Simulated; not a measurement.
```yaml
crystal:
  periodic: [false, false, false]
  atoms:
    - {symbol: In, position_ang: [0.345009, 0.555496, -0.008143]}
    - {symbol: C, position_ang: [2.484913, 0.191283, -0.162695]}
    - {symbol: C, position_ang: [3.090319, -0.427368, 1.094397]}
    - {symbol: H, position_ang: [2.983213, 1.141839, -0.411725]}
    - {symbol: H, position_ang: [2.629588, -0.473299, -1.031208]}
    - {symbol: H, position_ang: [4.169695, -0.626246, 0.973995]}
    - {symbol: H, position_ang: [2.984689, 0.229955, 1.973286]}
    - {symbol: H, position_ang: [2.614785, -1.387221, 1.354632]}
    - {symbol: C, position_ang: [-0.933310, 2.311633, 0.127181]}
    - {symbol: C, position_ang: [-1.775039, 2.553699, -1.122147]}
    - {symbol: H, position_ang: [-0.300994, 3.185416, 0.350146]}
    - {symbol: H, position_ang: [-1.579569, 2.161841, 1.008161]}
    - {symbol: H, position_ang: [-2.434105, 3.432205, -1.007962]}
    - {symbol: H, position_ang: [-1.152704, 2.737581, -2.012934]}
    - {symbol: H, position_ang: [-2.424292, 1.695158, -1.357986]}
    - {symbol: N, position_ang: [-0.737496, -1.191541, 0.016117]}
    - {symbol: C, position_ang: [-2.159583, -1.238696, 0.193574]}
    - {symbol: C, position_ang: [-0.148983, -2.489292, -0.143399]}
    - {symbol: H, position_ang: [-2.681991, -1.702209, -0.671751]}
    - {symbol: H, position_ang: [-2.579430, -0.228297, 0.322654]}
    - {symbol: H, position_ang: [-2.456265, -1.831197, 1.086424]}
    - {symbol: H, position_ang: [0.941064, -2.418457, -0.287167]}
    - {symbol: H, position_ang: [-0.321039, -3.146163, 0.737203]}
    - {symbol: H, position_ang: [-0.558465, -3.036121, -1.020652]}
basis:
  gaussian: {orbitals: def2-mTZVP}
hamiltonian: {xc: {name: HF}}
correlation: {method: mp2, frozen_orbitals: {In: 0}}
scf: {omitted_lower_state_checks: [starts]}
output: {forces: true}
```

```sh
$ dft run in.yaml --threads 4 --pin off --events-out ev --progress --plain --max-ram 6963MiB
```

Output, abridged:

```
Functional definition: HF
Error: "frozen_orbitals" has no count for C
```

(1) What is wrong with this run?

Answers

(1) Frozen orbitals are typed for one element alone, and the program wants a count for each (the count typed has to fit that element's core, too). The program refused the input.

The run behind this (24 atoms in its input) lasted 0.05 s of wall time on 4 threads of Intel Xeon 6975P-C. The host was shared with other jobs. The program was a development build.
